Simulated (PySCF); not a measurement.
# Spin-rotation constants: `CC1=C[C@H](OC)[CH2][GeH2][CH2]1`, C7H14GeO

Cartesian coordinates in Å; atom numbers follow the order of the lines, from 1:
```xyz
23

C     2.3443   -0.0427    1.1525
O     1.4972    0.8133    0.4358
C     1.1021    0.3200   -0.8392
C     0.2276   -0.8983   -0.7338
C    -0.8805   -0.9450   -0.0019
C    -1.7407   -2.1726    0.0389
C    -1.3500    0.1950    0.8514
Ge   -0.9012    1.9517    0.0351
C     0.3146    1.4763   -1.4442
H     1.8696   -1.0125    1.3428
H     2.5578    0.4490    2.0997
H     3.2826   -0.2098    0.6084
H     2.0037    0.0814   -1.4268
H     0.5332   -1.7585   -1.3135
H    -2.7181   -1.9563   -0.3927
H    -1.8960   -2.4902    1.0698
H    -1.2893   -2.9904   -0.5178
H    -2.4209    0.0971    1.0316
H    -0.8589    0.1349    1.8251
H    -2.1494    2.6270   -0.4987
H    -0.3059    2.9181    1.0134
H     0.9869    2.2869   -1.7140
H    -0.2136    1.1528   -2.3390
```

Level of theory: GIAO HF/pcSseg-1 magnetisability, rotational g tensor and spin-rotation constants, non-relativistic, gas phase (PySCF). Geometry: GFN2-xTB.

The calculation is non-relativistic, which matters for the atoms heavier than Zn.

**Question.** Give the nuclear spin-rotation constants along the inertial axes (H = +C I·J) beside the isotropic shieldings.

**Answer.** Rotational constants 1.3435, 1.1293, 0.7926 GHz. A star marks the isotopologue with that one atom substituted, in its own axes.
```csv
atom,isotope,Caa (kHz),Cbb (kHz),Ccc (kHz),mean (kHz),σ (ppm)
H10,1H,-0.025,-0.054,-0.078,-0.053,28.9
H11,1H,-0.121,-0.100,0.012,-0.070,28.8
H12,1H,-0.137,-0.016,-0.045,-0.066,29.3
H13,1H,-0.122,-0.013,-0.043,-0.059,28.5
H14,1H,0.040,-0.122,-0.036,-0.040,26.5
H15,1H,-0.118,-0.005,-0.079,-0.068,30.3
H16,1H,-0.131,-0.118,0.009,-0.080,30.2
H17,1H,-0.022,-0.116,-0.057,-0.065,30.3
H18,1H,-0.148,0.013,-0.086,-0.074,31.2
H19,1H,-0.134,-0.103,-0.006,-0.081,30.6
H20,1H,-0.052,-0.038,-0.066,-0.052,28.7
H21,1H,-0.078,-0.067,-0.028,-0.058,28.5
H22,1H,-0.079,-0.042,-0.081,-0.067,30.8
H23,1H,-0.151,-0.089,-0.019,-0.087,31.7
C1,13C*,0.217,0.215,0.145,0.193,142.7
O2,17O*,-0.103,-0.090,-0.052,-0.082,306.4
C3,13C*,0.309,0.251,0.127,0.229,126.4
C4,13C*,0.556,0.295,0.185,0.345,63.4
C5,13C*,0.587,0.356,0.191,0.378,44.3
C6,13C*,0.173,0.167,0.127,0.156,165.1
C7,13C*,0.158,0.134,0.096,0.129,183.7
Ge8,73Ge*,-0.325,-0.263,-0.184,-0.258,1653.3
C9,13C*,0.157,0.145,0.115,0.139,176.5
```
For the geometry as given, no vibrational averaging.

Timing: the PySCF run behind this (23 atoms in its input) needed 2.8 min of wall time on one thread of Intel Xeon at 2.5 GHz, with a peak memory of 1.3 GiB. The host was shared with other jobs, which can slow a run.
